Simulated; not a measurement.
Results of a calculation; reference values are marked as such.
Cf3+, 95 electrons, occupied as [Rn] 5f9 (the NIST ground configuration). Level of theory: non-relativistic Kohn-Sham, BLYP, spin-polarised, spherical densities, point nucleus; open shells are filled with parallel spins first (spin-orbit coupling, left out, can overturn this in heavy ions); relativity is left out, which matters for an element this heavy (a radial shooting solver on a logarithmic mesh with Libxc functionals).

Unscreened Slater integrals over Kohn-Sham orbitals (eV). They are taken over the spin-up orbitals.

integral    value
F0(5f,5f)  23.807
F2(5f,5f)  11.958
F4(5f,5f)  7.8575
F6(5f,5f)  5.7883
F0(5f,6p)  16.987
F2(5f,6p)  6.8439
G2(5f,6p)  3.6499
G4(5f,6p)  2.8208
F0(5f,6s)  18.396
G3(5f,6s)  4.0390
F0(6p,6p)  14.524
F2(6p,6p)  7.9832
F0(6p,6s)  15.254
G1(6p,6s)  10.535
F0(6s,6s)  16.144

Derived for the open shells (J is the average intra-shell exchange parameter used in DFT+U). 5f: F4/F2 = 0.657, F6/F2 = 0.484, J = (286 F2 + 195 F4 + 250 F6)/6435 = 0.9945 eV.

Run time: the run behind this took 0.31 s of wall time on one thread (processor not recorded).
